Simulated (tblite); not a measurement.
C₅H₁₃ClOSi₂.
SMILES with atom numbers: `[CH3:1][CH2:2][O:3]/[C:4](=[CH:5]/[SiH3:6])[SiH2:7][CH2:8][Cl:9]` (hydrogens: H10, H11, H12 on C1; H13, H14 on C2; H15 on C5; H16, H17, H18 on Si6; H19, H20 on Si7; H21, H22 on C8)

Computed with GFN2-xTB (tblite), gas phase: L-BFGS steps from a force-field or distance-geometry start until the largest atomic force falls under 0.01 eV/Å.

Step 88: E = -799.1128 eV
```
atom  x, y, z in Å  |  force x, y, z in eV/Å
C1      3.2089    0.8071    0.4816    0.005  -0.008   0.017
C2      2.2114   -0.3189    0.2412    0.006  -0.009  -0.031
O3      0.9116    0.1168    0.5974    0.021  -0.010  -0.019
C4     -0.1660    0.0128   -0.2432    0.010   0.021  -0.006
C5     -0.2289   -0.5839   -1.4332   -0.019  -0.026   0.023
Si6    -1.7539   -0.6572   -2.5167   -0.006   0.007  -0.007
Si7    -1.5238    0.9007    0.7274   -0.018   0.021  -0.015
C8     -1.9012   -0.2228    2.2288   -0.019  -0.004   0.032
Cl9    -2.7903   -1.6584    1.6488    0.022   0.008   0.014
H10     4.2123    0.4688    0.2348   -0.023   0.016  -0.012
H11     3.1855    1.1096    1.5240   -0.012   0.026   0.033
H12     2.9553    1.6654   -0.1364    0.024  -0.003   0.005
H13     2.2497   -0.6193   -0.8085   -0.006  -0.027  -0.019
H14     2.4625   -1.1862    0.8652   -0.018  -0.015  -0.018
H15     0.6498   -1.0839   -1.8250    0.017   0.000  -0.021
H16    -2.2004    0.7057   -2.8346   -0.009  -0.023  -0.011
H17    -1.3844   -1.3380   -3.7637    0.034   0.015   0.006
H18    -2.8474   -1.4082   -1.8991    0.003   0.011   0.031
H19    -0.9657    2.1527    1.2471   -0.012   0.002  -0.002
H20    -2.7611    1.0859   -0.0277    0.017   0.016   0.010
H21    -2.5322    0.2579    2.9722   -0.007  -0.020  -0.004
H22    -1.0020   -0.5881    2.7190   -0.012   0.004  -0.005
```

Step 89: E = -799.1133 eV
```
atom  x, y, z in Å  |  force x, y, z in eV/Å
C1      3.2046    0.8081    0.4825    0.022  -0.022   0.001
C2      2.2133   -0.3219    0.2378   -0.003  -0.004  -0.026
O3      0.9129    0.1076    0.5977   -0.005   0.002  -0.021
C4     -0.1649    0.0103   -0.2435    0.001   0.006  -0.001
C5     -0.2290   -0.5830   -1.4352   -0.017  -0.024   0.028
Si6    -1.7545   -0.6583   -2.5179    0.001   0.012  -0.011
Si7    -1.5205    0.8995    0.7298   -0.007   0.023  -0.013
C8     -1.9030   -0.2203    2.2332   -0.032   0.006   0.002
Cl9    -2.7835   -1.6607    1.6504    0.024   0.014   0.020
H10     4.2093    0.4741    0.2355   -0.013   0.022  -0.016
H11     3.1801    1.1065    1.5258   -0.019   0.034   0.037
H12     2.9468    1.6657   -0.1343    0.028   0.007   0.011
H13     2.2521   -0.6184   -0.8131   -0.005  -0.028  -0.011
H14     2.4674   -1.1889    0.8601   -0.008  -0.033  -0.019
H15     0.6499   -1.0816   -1.8284    0.017  -0.002  -0.021
H16    -2.2024    0.7034   -2.8376   -0.011  -0.017  -0.009
H17    -1.3814   -1.3368   -3.7656    0.027   0.013   0.014
H18    -2.8479   -1.4087   -1.8990    0.008   0.009   0.026
H19    -0.9567    2.1498    1.2484   -0.016   0.000  -0.001
H20    -2.7558    1.0909   -0.0270    0.013   0.012   0.011
H21    -2.5412    0.2619    2.9698   -0.001  -0.029  -0.004
H22    -1.0060   -0.5808    2.7298   -0.005   0.000   0.003
```

Task: Estimate the geometry and energy of step 90. (The exact step hangs on the optimiser's Hessian estimate; all steps are aligned on step 89, rigid shifts and turns removed.)

Result: E = -799.1139 eV, largest force 0.047 eV/Å
```
atom  x, y, z in Å  |  force x, y, z in eV/Å
C1      3.2014    0.8088    0.4838    0.016  -0.021  -0.011
C2      2.2152   -0.3249    0.2342   -0.009   0.000  -0.011
O3      0.9140    0.0983    0.5976   -0.021   0.017  -0.021
C4     -0.1642    0.0078   -0.2438   -0.006  -0.010   0.006
C5     -0.2295   -0.5833   -1.4366   -0.010  -0.019   0.023
Si6    -1.7552   -0.6595   -2.5194    0.010   0.012  -0.007
Si7    -1.5175    0.8989    0.7319    0.009   0.015  -0.008
C8     -1.9056   -0.2176    2.2376   -0.026   0.011  -0.030
Cl9    -2.7759   -1.6632    1.6528    0.016   0.012   0.019
H10     4.2069    0.4796    0.2354    0.002   0.021  -0.015
H11     3.1755    1.1046    1.5281   -0.022   0.026   0.025
H12     2.9399    1.6667   -0.1314    0.030   0.008   0.016
H13     2.2544   -0.6181   -0.8178   -0.002  -0.023   0.000
H14     2.4717   -1.1921    0.8548    0.001  -0.040  -0.025
H15     0.6502   -1.0795   -1.8319    0.007  -0.003  -0.014
H16    -2.2042    0.7011   -2.8405   -0.014  -0.007  -0.009
H17    -1.3784   -1.3352   -3.7677    0.019   0.008   0.019
H18    -2.8484   -1.4087   -1.8982    0.014   0.007   0.018
H19    -0.9489    2.1478    1.2489   -0.017  -0.001   0.002
H20    -2.7504    1.0958   -0.0264    0.004   0.010   0.008
H21    -2.5506    0.2652    2.9675   -0.002  -0.029   0.002
H22    -1.0108   -0.5743    2.7402    0.002   0.005   0.012
```

The energy changes by -0.0005 eV. The first-order estimate −F·Δx gives -0.0008 eV and the mean of the old and new forces, exact on a quadratic surface, -0.0005 eV. The step makes an angle of 80° with the force vector and moves no atom by more than 0.013 Å.

The cost below is that of the whole relaxation. The run took 4.5 s wall on one thread, Arm Neoverse N1 (aarch64), shared host.
